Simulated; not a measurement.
`[F][Al]([F])[Zn][O][SiH3]` + silanol → `[F][Al]([F])[O][SiH3]` + `[SiH3][O][ZnH]`  (cleavage of the Al–Zn bond)

Calculated with an electronic-structure code (gas phase, PBE0-D4/def2-TZVP geometries, no zero-point term in ΔE). CCSD(T)/CBS adds triple-zeta CCSD(T) − MP2 to the extrapolated MP2 energy (def2 sets, frozen cores). Functionals use def2-TZVPP. B3LYP here is the variant with VWN-RPA as its local correlation; programs differ in this. HSE06 is defined as in plane-wave codes. Scalar relativity is left out up to krypton. Each species was taken in one conformer, which may not be the lowest.

`[F][Al]([F])[Zn][O][SiH3]`:

Cartesian coordinates in Å:
```
F -2.816 -0.801 3.254
Al -2.511 -1.191 1.687
F -3.627 -2.117 0.913
Zn -0.510 -0.429 0.561
O 0.986 0.095 -0.224
Si 1.894 0.911 -1.287
H 1.627 0.462 -2.684
H 1.620 2.376 -1.222
H 3.338 0.695 -0.997
```

`O[SiH3]`:

```xyz
6

O     0.046    1.273   -0.142
Si    0.156   -0.361    0.037
H    -0.828    1.662   -0.166
H    -0.461   -0.817    1.313
H     1.603   -0.673    0.038
H    -0.516   -1.083   -1.079
```

`[F][Al]([F])[O][SiH3]`:

```xyz
8

F    -0.925    2.858   -0.353
Al   -1.294    1.275   -0.187
F    -2.873    0.854   -0.197
O    -0.106    0.134   -0.014
Si    1.037   -1.016    0.150
H     2.242   -0.639   -0.632
H     0.518   -2.316   -0.349
H     1.402   -1.150    1.583
```

`[SiH3][O][ZnH]`:

```xyz
7

Si   -0.027   -0.620   -0.968
O     0.469    0.268    0.289
Zn    0.163    1.160    1.779
H    -0.853   -1.783   -0.529
H     1.150   -1.145   -1.714
H    -0.854    0.185   -1.913
H    -0.048    1.934    3.056
```

```json
{"level": "LDA (SPW92)", "ΔE (kcal/mol)": "-21.0", "difference from CCSD(T)/CBS": "3.7"}
{"level": "PBE-D4", "ΔE (kcal/mol)": "-19.9", "difference from CCSD(T)/CBS": "4.8"}
{"level": "revPBE-D4", "ΔE (kcal/mol)": "-20.8", "difference from CCSD(T)/CBS": "3.9"}
{"level": "BLYP-D4", "ΔE (kcal/mol)": "-23.7", "difference from CCSD(T)/CBS": "1.0"}
{"level": "r2SCAN-D4", "ΔE (kcal/mol)": "-25.3", "difference from CCSD(T)/CBS": "-0.6"}
{"level": "B3LYP-D4", "ΔE (kcal/mol)": "-24.9", "difference from CCSD(T)/CBS": "-0.2"}
{"level": "r2SCANh-D4", "ΔE (kcal/mol)": "-25.5", "difference from CCSD(T)/CBS": "-0.8"}
{"level": "r2SCAN0-D4", "ΔE (kcal/mol)": "-25.8", "difference from CCSD(T)/CBS": "-1.1"}
{"level": "HSE06-D4", "ΔE (kcal/mol)": "-21.8", "difference from CCSD(T)/CBS": "2.9"}
{"level": "BHLYP-D4", "ΔE (kcal/mol)": "-27.0", "difference from CCSD(T)/CBS": "-2.3"}
{"level": "CAM-B3LYP-D4", "ΔE (kcal/mol)": "-26.3", "difference from CCSD(T)/CBS": "-1.6"}
{"level": "ωB97X-V", "ΔE (kcal/mol)": "-24.5", "difference from CCSD(T)/CBS": "0.2"}
{"level": "ωB97M-V", "ΔE (kcal/mol)": "-24.3", "difference from CCSD(T)/CBS": "0.4"}
{"level": "B2PLYP", "ΔE (kcal/mol)": "-25.5", "difference from CCSD(T)/CBS": "-0.8"}
{"level": "PBE-QIDH", "ΔE (kcal/mol)": "-24.9", "difference from CCSD(T)/CBS": "-0.2"}
{"level": "BLYP", "ΔE (kcal/mol)": "-22.1", "difference from CCSD(T)/CBS": "2.6"}
{"level": "r2SCAN", "ΔE (kcal/mol)": "-25.1", "difference from CCSD(T)/CBS": "-0.4"}
{"level": "PBE0", "ΔE (kcal/mol)": "-21.3", "difference from CCSD(T)/CBS": "3.4"}
{"level": "B3LYP", "ΔE (kcal/mol)": "-23.8", "difference from CCSD(T)/CBS": "0.9"}
{"level": "r2SCANh", "ΔE (kcal/mol)": "-25.4", "difference from CCSD(T)/CBS": "-0.7"}
{"level": "r2SCAN0", "ΔE (kcal/mol)": "-25.6", "difference from CCSD(T)/CBS": "-0.9"}
{"level": "HSE06", "ΔE (kcal/mol)": "-21.3", "difference from CCSD(T)/CBS": "3.4"}
{"level": "BHLYP", "ΔE (kcal/mol)": "-26.1", "difference from CCSD(T)/CBS": "-1.4"}
{"level": "CAM-B3LYP", "ΔE (kcal/mol)": "-25.7", "difference from CCSD(T)/CBS": "-1.0"}
{"level": "LC-ωPBE", "ΔE (kcal/mol)": "-24.5", "difference from CCSD(T)/CBS": "0.2"}
{"level": "RPA@PBE/def2-TZVPP", "ΔE (kcal/mol)": "-26.4", "difference from CCSD(T)/CBS": "-1.7"}
{"level": "HF/def2-SVP", "ΔE (kcal/mol)": "-29.0", "difference from CCSD(T)/CBS": "-4.3"}
{"level": "MP2/def2-SVP", "ΔE (kcal/mol)": "-28.8", "difference from CCSD(T)/CBS": "-4.1"}
{"level": "CCSD/def2-SVP", "ΔE (kcal/mol)": "-27.5", "difference from CCSD(T)/CBS": "-2.8"}
{"level": "CCSD(T)/def2-SVP", "ΔE (kcal/mol)": "-26.9", "difference from CCSD(T)/CBS": "-2.2"}
{"level": "HF/def2-TZVPP", "ΔE (kcal/mol)": "-28.6", "difference from CCSD(T)/CBS": "-3.9"}
{"level": "MP2/def2-TZVPP", "ΔE (kcal/mol)": "-27.8", "difference from CCSD(T)/CBS": "-3.1"}
{"level": "SCS-MP2/def2-TZVPP", "ΔE (kcal/mol)": "-28.0", "difference from CCSD(T)/CBS": "-3.3"}
{"level": "CCSD/def2-TZVPP", "ΔE (kcal/mol)": "-26.9", "difference from CCSD(T)/CBS": "-2.2"}
{"level": "CCSD(T)/def2-TZVPP", "ΔE (kcal/mol)": "-26.3", "difference from CCSD(T)/CBS": "-1.6"}
{"level": "HF/def2-QZVPP", "ΔE (kcal/mol)": "-28.9", "difference from CCSD(T)/CBS": "-4.2"}
{"level": "SCS-MP2/def2-QZVPP", "ΔE (kcal/mol)": "-27.3", "difference from CCSD(T)/CBS": "-2.6"}
{"level": "HF/CBS(def2)", "ΔE (kcal/mol)": "-28.9", "difference from CCSD(T)/CBS": "-4.2"}
{"level": "MP2/CBS(def2)", "ΔE (kcal/mol)": "-26.2", "difference from CCSD(T)/CBS": "-1.5"}
{"level": "CCSD/CBS(def2)", "ΔE (kcal/mol)": "-25.3", "difference from CCSD(T)/CBS": "-0.6"}
{"level": "CCSD(T)/CBS", "ΔE (kcal/mol)": "-24.7", "difference from CCSD(T)/CBS": "0"}
```

Largest T1 diagnostic among the species: 0.016.

Leaving LDA and LC-ωPBE aside and taking each functional with its dispersion term where it has one, the values spread over 7.1 kcal/mol, from BHLYP-D4 to PBE-D4. LDA lies −1.9 kcal/mol from PBE without D4. From PBE to PBE0 (25 % exact exchange), in def2-TZVPP and without D4, ΔE moves by −2.2 kcal/mol. At CCSD(T), def2-SVP lies −2.2 kcal/mol from the extrapolated value and def2-TZVPP −1.6 kcal/mol.

Wall times of runs on species here (6 to 9 atoms): BLYP-D4/def2-TZVPP single point (4 runs), 0.9 to 4.2 s each on 2 to 4 threads, plus one NVIDIA H100 GPU for one of the runs; BHLYP-D4/def2-TZVPP single point (4 runs), 1 to 6.5 s each on 2 to 4 threads, plus one NVIDIA H100 GPU for one of the runs; CCSD(T)/def2-SVP single point (2 runs), 0.4 to 3.6 s each on 2 threads; r2SCAN-D4/def2-TZVPP single point (4 runs), 1.8 to 8.5 s each on 2 to 4 threads, plus one NVIDIA H100 GPU for one of the runs; HSE06-D4/def2-TZVPP single point, 6.5 s on 2 threads; CCSD(T)/def2-TZVPP single point (2 runs), 5.5 to 90 s each on 2 threads. The processor was AMD EPYC 7R13 (where recorded). Some hosts and some GPUs were shared with other jobs. The program was a development build.
